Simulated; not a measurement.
Th, configuration [Rn] 6d2 7s2. All-electron calculation, scalar-relativistic Kohn-Sham, PBE, spin-polarised, spherical densities, finite nucleus; open shells are filled with parallel spins first (spin-orbit coupling, left out, can overturn this in heavy ions); Fermi nuclear charge, rms radius 5.7848 fm. Program: a radial shooting solver on a logarithmic mesh with Libxc functionals.

Radial electron density D(r) = 4 pi r^2 rho(r):

r (bohr)   D(r) (e/bohr)    spin D(r)
0.0005596          8.814  -0.00000256
0.0007769          13.96  -0.00000408
0.001087           21.96  -0.00000651
0.001509           33.38   -0.0000102
0.002112           49.66   -0.0000163
0.002932           70.10   -0.0000266
0.004102           93.93   -0.0000469
0.005695           115.4   -0.0000898
0.007905           128.0    -0.000187
0.01106            126.2    -0.000402
0.01536            115.9    -0.000756
0.02149            117.9    -0.000985
0.02983            147.2     0.000284
0.04174            175.2      0.00644
0.05795            158.2       0.0195
0.08044            139.2       0.0310
0.1126             165.8       0.0193
0.1563             142.0     -0.00103
0.2187             100.9       0.0315
0.3035             119.7       0.0536
0.4248             76.51     -0.00168
0.5897             39.94       0.0894
0.8186             30.58        0.137
1.145              14.62      -0.0249
1.59               8.414        0.290
2.225              4.327        0.791
3.089              1.865        0.682
4.322             0.8554        0.280
6                 0.2355       0.0497
8.329            0.02697      0.00263
11.66          0.0008634   -0.0000124

D(r) has 4 maxima, at r = 0.00898, 0.0438, 0.122, 0.304 bohr, and minima at 0.0179, 0.0773, 0.215 bohr, inside which lie 1.85, 10.88, 30.00 electrons.

Time and hardware: the run behind this took 0.3 s on one thread (processor not recorded).
